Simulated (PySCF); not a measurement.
H₉NSi₃, charge -1, doublet, at the geometry of the source list (a state made from the parent by changing its charge; the spin is typed, not shown lowest) (in this run its highest filled SCF level lies above zero, so its values depend strongly on the basis, on diffuse functions most of all); MP2/STO-3G in PySCF.

A correct input:

Here is a job for PySCF.
```python
from pyscf import gto, scf, mp

mol = gto.Mole()
mol.atom = '''
    Si    0.29050000    1.65010000    0.46560000
    N     0.02740000    0.03590000   -0.14180000
    Si   -1.60230000   -0.50860000   -0.44500000
    Si    1.31580000   -1.13630000   -0.04120000
    H    -0.67150000    2.52910000   -0.19530000
    H     0.09980000    1.69860000    1.91870000
    H     1.66110000    2.02730000    0.12760000
    H    -2.34510000    0.62040000   -1.00050000
    H    -1.52560000   -1.60700000   -1.40550000
    H    -2.23820000   -0.96780000    0.79390000
    H     1.36620000   -1.74340000    1.29260000
    H     1.05450000   -2.16190000   -1.04860000
    H     2.56750000   -0.43640000   -0.32050000
'''
mol.basis = 'sto-3g'
mol.charge = -1
mol.spin = 1
mol.verbose = 4
mol.build()

mf = scf.UHF(mol)
mf.kernel()

pt = mp.MP2(mf)
pt.kernel()
print('E(MP2) = %.10f' % pt.e_tot)
```

It converges to -915.62078 Eh.

Edit:
```diff
 mol.basis = 'sto-3g'
-mol.charge = -1
 mol.spin = 1
```

Problem. Predict the outcome of the edited job.

Solution. The charge was left out. The program stops before any SCF cycle: `RuntimeError: Electron number 58 and spin 1 are not consistent`.

Edit:
```diff
 mol.charge = -1
-mol.spin = 1
+mol.spin = 3
 mol.build()
```

Problem. What does the program do after this edit?

Solution. The spin was typed as 3, another state of the same parity. The run doesn't converge: `SCF not converged.`.

Edit:
```diff
 mol.atom = '''
-    Si    0.29050000    1.65010000    0.46560000
-    N     0.02740000    0.03590000   -0.14180000
-    Si   -1.60230000   -0.50860000   -0.44500000
-    Si    1.31580000   -1.13630000   -0.04120000
-    H    -0.67150000    2.52910000   -0.19530000
-    H     0.09980000    1.69860000    1.91870000
-    H     1.66110000    2.02730000    0.12760000
-    H    -2.34510000    0.62040000   -1.00050000
-    H    -1.52560000   -1.60700000   -1.40550000
-    H    -2.23820000   -0.96780000    0.79390000
-    H     1.36620000   -1.74340000    1.29260000
-    H     1.05450000   -2.16190000   -1.04860000
-    H     2.56750000   -0.43640000   -0.32050000
+Si    0.54896544    3.11823708    0.87985648
+N     0.05177850    0.06784117   -0.26796316
+Si   -3.02790817   -0.96111471   -0.84092813
+Si    2.48650163   -2.14729580   -0.07785672
+H    -1.26895109    4.77930634   -0.36906351
+H     0.18859467    3.20988880    3.62581752
+H     3.13902407    3.83104177    0.24112905
+H    -4.43159673    1.17238609   -1.89067099
+H    -2.88296618   -3.03678988   -2.65601007
+H    -4.22958501   -1.82887694    1.50025357
+H     2.58174383   -3.29454853    2.44265999
+H     1.99271620   -4.08539891   -1.98156681
+H     4.85187182   -0.82467648   -0.60565722
 '''
```

Problem. Predict the outcome of the edited job.

Solution. Coordinates in bohr were typed where the program reads ångström. The run doesn't converge: `SCF not converged.`.

Edit:
```diff
-    H    -2.34510000    0.62040000   -1.00050000
+H    -2,34510000    0.62040000   -1.00050000
```

Problem. What does the program do after this edit?

Solution. A coordinate of atom 8 has a decimal comma. The run ends without an error, but with the wrong result: -915.63975 Eh against -915.62078 Eh for the correct input (-11.91 kcal/mol). Signs: nuclear repulsion 281.26 Eh in place of 293.08 Eh; <S^2> 0.75 in place of 0.76; MP2 correlation energy -0.1720 Eh in place of -0.1774 Eh.

Edit:
```diff
-    H    -2.34510000    0.62040000   -1.00050000
+Hh    -2.34510000    0.62040000   -1.00050000
```

Problem. What happens when this is run?

Solution. The element symbol of atom 8 was typed as Hh. The program stops before any SCF cycle: `RuntimeError: Unsupported atom symbol HH`.
